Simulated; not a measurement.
All-electron atom: Th in [Rn] 6d2 7s2.

Method: scalar-relativistic Kohn-Sham, PBE, spin-polarised, spherical densities, point nucleus; open shells are filled with parallel spins first (spin-orbit coupling, left out, can overturn this in heavy ions); computed with a radial shooting solver on a logarithmic mesh with Libxc functionals.

Energy parts (hartree):
part                       energy
total                 -26447.6302
kinetic                30866.1688
electron-nucleus      -66734.7764
Hartree                 9874.4358
exchange-correlation    -453.4584

Orbitals (lengths in bohr, moments of r in powers of bohr; <r^-3> diverges for s and p1/2):
orbital  occ.  eigenvalue (hartree)  <r^-3>   <1/r>       <r^4>
1s down     1             -4044.769       -   118.3   2.192e-07
1s up       1             -4044.769       -   118.3   2.192e-07
2s up       1             -750.0242       -   27.85  0.00003037
2s down     1             -750.0232       -   27.85  0.00003037
2p up       3             -627.3082   43320   23.48  0.00002715
2p down     3             -627.3074   43320   23.48  0.00002715
3s up       1             -187.9772       -   10.28    0.001074
3s down     1             -187.9768       -   10.28    0.001074
3p up       3             -153.7326   10420   9.044    0.001264
3p down     3             -153.7322   10420   9.044    0.001264
3d up       5             -123.1095    1179   8.413   0.0009743
3d down     5             -123.1088    1179   8.413   0.0009743
4s up       1             -47.26167       -   4.474     0.02202
4s down     1             -47.26085       -   4.474     0.02202
4p up       3             -36.07119    2704   3.953     0.03038
4p down     3             -36.07043    2704   3.953     0.03038
4d up       5             -24.49523   277.5   3.570     0.03861
4d down     5             -24.49431   277.5   3.570     0.03861
4f up       7             -12.10194   61.15   3.221     0.04685
4f down     7             -12.10093   61.15   3.221     0.04684
5s up       1             -10.40744       -   1.996      0.4138
5s down     1             -10.40442       -   1.996      0.4139
5p up       3              -7.00064   618.6   1.724      0.6830
5p down     3              -6.99789   618.5   1.724      0.6830
5d up       5              -3.33768   50.96   1.420       1.457
5d down     5              -3.33527   50.96   1.420       1.452
6s up       1              -1.68882       -  0.8544       9.977
6s down     1              -1.67592       -  0.8593       9.749
6p up       3              -0.86564   101.4  0.6844       23.75
6p down     3              -0.84115   104.1  0.6910       23.07
7s up       1              -0.17291       -  0.3137       498.6
7s down     1              -0.14564       -  0.3023       591.8
6d up       2              -0.12687   3.930  0.4141       235.9
6d down     0              -0.09317   3.813  0.4055       299.3
7p up       0              -0.05098   8.243  0.2142        2467
7p down     0              -0.03719   6.458  0.1978        3534

The highest occupied level is 6d up at -3.452 eV. The density falls to 0.001 e/bohr^3 at r = 5.45 bohr.

Time and hardware: the calculation behind this needed 0.39 s on one thread (processor not recorded).
